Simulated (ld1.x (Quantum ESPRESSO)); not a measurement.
## An odd input for ld1.x (Quantum ESPRESSO) 7.5 (U)

Command:

```bash
ld1.x < U.in > U.out
```

Input:

```
&input
   title='U', zed=92., rel=1, dft='PBE', iswitch=3,
   config='[Rn] 5f3 6d1 7s2 7p0',
   nld=4, rlderiv=4.20, eminld=-9.0, emaxld=5.0, deld=0.04
 /
 &inputp
   pseudotype=3, tm=.true., lloc=-1, rcloc=1.70,
   nlcc=.true.,
   which_augfun='PSQ', rmatch_augfun=3.50,
   file_pseudopw='U.UPF', file_wfcaegen='ae.wfc', file_wfcncgen='nc.wfc', file_beta='beta', file_chi='chi', file_wfcusgen='us.wfc'
 /
8
6S  1  0   2.00   0.00  2.35  2.50  0.0
7S  2  0   2.00   0.00  2.35  2.50  0.0
6P  2  1   6.00   0.00  3.25  3.85  0.0
7P  3  1   0.00   0.00  3.25  3.85  0.0
5D  3  2  10.00   0.00  1.20  1.30  0.0
6D  4  2   1.00   0.00  1.20  1.30  0.0
5F  4  3   3.00   0.00  1.45  1.80  0.0
5F  4  3   0.00   4.10  1.45  1.80  0.0
 &test
   configts(1)='5d10 5f3 6s2 6p6 6d1 7s2 7p0'
 /
```

This is an input that runs to its end, with one change: augmentation radius set to 3.50 bohr. The unchanged file is no sound one. Note: ghost state, extra bound levels that the all-electron valence spectrum of the same l lacks: s at -53.9 eV. A true bound ghost makes a file unfit for plane-wave use.

Problem. How does the run end?

Solution. The program stops during the generation: "compute_q_3bess: problem with the q_i coefficients". Messages: qmax not found.

```
      Wfc-us  5F rcutus= 1.783  Estimated cut-off energy=    49.67 Ry
      Wfc-us  5F rcutus= 1.783  Estimated cut-off energy=    43.07 Ry

     Message from routine find_qi:
     qmax not found

 %%%%%%%%%%%%%%%%%%%%%%%%%%%%%%%%%%%%%%%%%%%%%%%%%%%%%%%%%%%%%%%%%%%%%%%%%%%%%%
     Error in routine compute_q_3bess (1):
     problem with the q_i coefficients
 %%%%%%%%%%%%%%%%%%%%%%%%%%%%%%%%%%%%%%%%%%%%%%%%%%%%%%%%%%%%%%%%%%%%%%%%%%%%%%

     stopping ...
```

Of two timed runs behind this (1 unconverged or failed), the shorter lasted 0.9 s of wall time and the longer 3.5 s, on one thread (processor not recorded).
